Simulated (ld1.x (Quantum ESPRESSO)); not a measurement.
# Plane-wave convergence, TM semilocal potential for Mo (Z = 42)

ld1.x (Quantum ESPRESSO) 7.5 input, shortened:

```
&input
   title='Mo', zed=42., rel=1, dft='PBE', iswitch=3,
   config='[Kr] 4d5 5s0.75 5p0.25'
 /
 &inputp
   pseudotype=1, tm=.true., lloc=1,
   nlcc=.false.
 /
3
5S  1  0   0.75   0.00  2.80  2.80  0.0
4D  3  2   5.00   0.00  2.05  2.05  0.0
5P  2  1   0.25   0.00  4.20  4.20  0.0
 &test
   configts(1)='4d5 5s0.75 5p0.25'
 /
```

The pseudo-atom Hamiltonian at the reference potential is diagonalised in spherical Bessel functions j_l(qr) that vanish at 20 bohr, with q² up to the cutoff. All-electron valence levels (Ry): 5s -0.3185, 4d -0.3010, 5p -0.0916.

Question: How do the lowest levels (Ry) of each channel move with the cutoff, and are there ghosts?

Answer:

```tsv
cutoff (Ry)	s #1	d #1	d #2	p #1	p #2	Σ f·Δε (mRy)
8	-0.3162	-0.0079	0.0595	-0.0915	0.0337	1467.0
12	-0.3180	-0.0918	0.0447	-0.0915	0.0337	1046.4
21	-0.3184	-0.2495	0.0390	-0.0915	0.0337	257.2
30	-0.3184	-0.2919	0.0382	-0.0915	0.0337	45.4
45	-0.3185	-0.3009	0.0381	-0.0915	0.0337	0.5
55	-0.3185	-0.3009	0.0381	-0.0915	0.0337	0.3
400	-0.3185	-0.3010	0.0381	-0.0915	0.0337	0.0
```

Result: no extra level below or beside the all-electron valence levels (s, d, p tested); the semilocal form is local in each channel, so this says nothing of the separable form that plane-wave codes build from it; 10 mRy is reached at 40 Ry and 1 mRy at 45 Ry.

Timing: the run behind this took 1.5 s of wall time on one thread (processor not recorded).
